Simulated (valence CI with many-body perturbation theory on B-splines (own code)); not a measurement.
Energy levels of Bh26+

Level of theory: valence CI with perturbative core correlation (CI+MBPT): three valence electrons over a frozen Dirac-Fock core [Xe] 4f14 5d10, a basis of 8 s, 8 p, 9 d, 9 f, 6 g, 3 h, 2 i functions for each j, with the one-electron correlation potential Σ1, the two-electron term Σ2, the three-electron term Σ3, Breit, model QED; selected CI, second order for the rest (own B-spline code, finite nucleus).

No measured spectrum was set against this ion. As an estimate, large intervals hold to a few tenths of a per cent, small ones and those within an open d or f shell to about a per cent. Core correlation moves these levels by up to 8100 cm⁻¹, and in measured spectra 5 to 20 % of such shifts remained as error; rates that hang on mixing are uncertain with them. The start configuration was taken from a lighter ion of the sequence.

Levels 46 to 63 of 63, with energies above the lowest level, (5f5/2^2 6s) J=7/2. "Leading %" is the weight of the configuration and term that name the level; weights of strongly mixed levels are sums over their largest components and can fall short. In the jj column 3d3/2^4 stands for four electrons in 3d with j = 3/2. Lifetimes count E1, E2, E3, M1 and M2 decay at the calculated energies, and are blank where another channel may lead or the interval is too uncertain; long ones can be off by a factor of two.

| No. | Configuration | Term | J | E (cm⁻¹) | Leading % | Leading jj | Lifetime |
| --- | --- | --- | --- | --- | --- | --- | --- |
| 46 | 5f³ | ²D° | 5/2 | 125720 | 71 | 5f5/2 5f7/2^2 (96 %) | 20.3 μs |
| 47 | 5f³ | ⁴D° | 7/2 | 127000 | 73 | 5f5/2^2 5f7/2 (52 %) | 15.5 μs |
| 48 | 5f³ | ²H° | 9/2 | 127950 | 47 | 5f5/2 5f7/2^2 (86 %) | 11.4 μs |
| 49 | 5f²6s | ²D | 5/2 | 130120 | 50 | 5f7/2^2 6s (99 %) | 11.8 μs |
| 50 | 5f³ | ²P° | 1/2 | 131530 | 60 | 5f5/2 5f7/2^2 (98 %) | 6.61 μs |
| 51 | 5f³ | ⁴G° | 11/2 | 131970 | 41 | 5f5/2 5f7/2^2 (94 %) | 11.3 μs |
| 52 | 5f³ | ²I° | 13/2 | 135750 | 88 | 5f5/2 5f7/2^2 (98 %) | 30.7 μs |
| 53 | 5f³ | ²D° | 3/2 | 138570 | 47 | 5f5/2 5f7/2^2 (95 %) | 2.14 μs |
| 54 | 5f³ | ²L° | 17/2 | 139350 | 100 | 5f5/2 5f7/2^2 (100 %) | 934 μs |
| 55 | 5f²6s | ²P | 3/2 | 139420 | 57 | 5f7/2^2 6s (92 %) | 2.45 μs |
| 56 | 5f³ | ²F° | 5/2 | 144520 | 50 | 5f5/2 5f7/2^2 (96 %) | 4.80 μs |
| 57 | 5f³ | ²G° | 9/2 | 156470 | 74 | 5f5/2 5f7/2^2 (57 %) | 8.32 μs |
| 58 | 5f³ | ²G° | 7/2 | 157150 | 43 | 5f5/2 5f7/2^2 (56 %) | 3.42 μs |
| 59 | 5f³ | ²K° | 15/2 | 158590 | 55 | 5f7/2^3 (86 %) | 73.4 μs |
| 60 | 5f³ | ²F° | 7/2 | 165510 | 57 | 5f5/2 5f7/2^2 (87 %) | 759 ns |
| 61 | 5f³ | ²G° | 9/2 | 170780 | 58 | 5f7/2^3 (62 %) | 4.10 μs |
| 62 | 5f³ | ²D° | 3/2 | 176370 | 46 | 5f7/2^3 (97 %) | 9.42 μs |
| 63 | 5f³ | ²H° | 11/2 | 176490 | 54 | 5f7/2^3 (92 %) | 4.47 μs |

Timing: the calculation behind this took 3.4 min of wall time on one thread of Intel Xeon Platinum 8375C (Ice Lake). The host was shared, so the time is rough.
